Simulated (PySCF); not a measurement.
Molecule: oxepane, C$_{6}$H$_{12}$O.

Cartesian coordinates in Å; atom numbers follow the order of the lines, from 1:
```xyz
19

C    -0.501    1.299    0.330
C     0.793    1.235   -0.483
C     1.675    0.041   -0.125
C     0.948   -1.305   -0.204
O     0.037   -1.470    0.862
C    -1.300   -1.121    0.598
C    -1.514    0.234   -0.094
H    -0.274    1.184    1.391
H    -0.949    2.284    0.185
H     0.544    1.198   -1.547
H     1.367    2.149   -0.311
H     2.537    0.014   -0.794
H     2.040    0.153    0.898
H     0.449   -1.426   -1.173
H     1.681   -2.112   -0.093
H    -1.770   -1.115    1.586
H    -1.781   -1.909   -0.006
H    -2.526    0.565    0.148
H    -1.467    0.111   -1.178
```

Frames of a GFN2-xTB Langevin trajectory at 300 K; GIAO PBE0/pcSseg-1 shieldings in PySCF 2.14, gas phase, non-relativistic; equivalent atoms averaged within each frame.

Chemical shifts δ = σref − σ; TMS for 13C (σref 186.93), 1H (σref 31.72); 17O (σref 336.08) vs H2O, all at this level. The references are static minima.

**Question.** How do the shifts (ppm) fluctuate along the trajectory?

**Answer.** 
```tsv
time (fs)	C4/C6	C1/C2	C3/C7	O5	H14/H15/H16/H17	H8/H9/H10/H11	H12/H13/H18/H19
optimised geometry	71.2	31.2	35.5	42.5	3.77	1.59	1.64
250	71.1	36.0	32.8	35.8	3.90	2.23	1.54
425	70.1	33.6	37.5	50.8	3.79	1.84	2.73
625	72.3	41.6	32.6	40.6	3.90	1.80	2.12
800	73.6	37.9	34.7	40.2	4.29	2.07	1.91
1000	68.5	31.3	35.6	35.5	3.56	0.78	1.61
mean of frames	71.1	36.1	34.6	40.6	3.89	1.75	1.98
standard deviation	1.9	4.0	2.1	6.2	0.26	0.57	0.48
```

5 frames give an uncertainty of the mean of about the standard deviation over 2.2 at best, since frames this close in time may not be independent; classical motion lacks zero-point vibration, and the reference would need the same averaging.

Time and hardware: 6 timed runs behind this (PBE0/pcSseg-1 NMR shielding; inputs of 19 atoms) took 22 to 67 s of wall time each (median 66 s), on one thread (processor not recorded).
